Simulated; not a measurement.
Mg, singlet.

Here is a job for the program.
Input:
```yaml
crystal:
  periodic: [false, false, false]
  atoms:
    - {symbol: Mg, position_ang: [0.00000000, 0.00000000, 0.00000000]}
basis:
  gaussian:
    orbitals: pc-2.json
hamiltonian:
  xc: b3lyp
```
The basis file holds pc-2 in the JSON format of the Basis Set Exchange.

### Question
What number of basis functions does the program with B3LYP/pc-2 give?

### Answer
19

### Question
What is the computed total energy (B3LYP/pc-2)?

### Answer
-200.1010 Eh
